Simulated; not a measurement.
Geometry optimisation, RKS PBE-D4/def2-SVP.

The input (input.yaml):

```yaml
crystal:
  periodic: [false, false, false]
  atoms:
    - { symbol: B, position_ang: [-0.3867, 1.2502, 0.1704] }
    - { symbol: O, position_ang: [0.1816, 0.1606, 0.8699] }
    - { symbol: C, position_ang: [0.2001, -0.9629, 0.0096] }
    - { symbol: F, position_ang: [0.4913, -2.0775, 0.8021] }
    - { symbol: Cl, position_ang: [1.6181, -0.8562, -1.1213] }
    - { symbol: H, position_ang: [-1.6031, 1.4798, 0.2188] }
    - { symbol: H, position_ang: [0.2641, 2.0536, -0.4473] }
    - { symbol: H, position_ang: [-0.6733, -1.1046, -0.558] }
basis:
  gaussian: { orbitals: def2-SVP }
hamiltonian:
  xc: pbe
  dispersion: d4
relax:
  f_tol: 0.015
  max_steps: 40
```

Launched with:

```bash
$ dft run input.yaml --threads 1 --pin off --max-ram 2048MiB --backend cpu --events-out ev --progress --plain --runs-dir out
```

Where does it end, and by what steps?

The run converged. After 13 steps the energy has fallen by 0.982 eV; H7 moved furthest, 1.10 Å.

```tsv
step	energy less start (eV)	largest force component (eV/Å)	accepted
0	0.0000	3.533	yes
1	-0.2505	1.709	yes
2	-0.3443	0.740	yes
3	-0.4520	0.402	yes
4	-0.5570	0.467	yes
5	-0.6843	0.518	yes
6	-0.8634	0.461	yes
7	-0.9444	0.544	yes
8	-0.8336	1.502	no
9	-0.9621	0.692	yes
10	-0.9795	0.185	yes
11	-0.9805	0.225	yes
12	-0.9816	0.057	yes
13	-0.9819	0.012	yes
```

```xyz
8
Properties=species:S:1:pos:R:3
B -0.341 1.342 0.170
O 0.534 0.320 0.396
C 0.260 -0.977 -0.019
F 0.556 -1.814 0.994
Cl 1.282 -1.375 -1.444
H -1.403 1.115 -0.385
H 0.007 2.436 0.556
H -0.802 -1.104 -0.324
```

Whether the end is a true minimum wasn't checked by a vibrational analysis.

Time of the run: 81 s on 1 thread of Arm Neoverse N1, with other jobs on the host, peak memory 0.17 GiB.
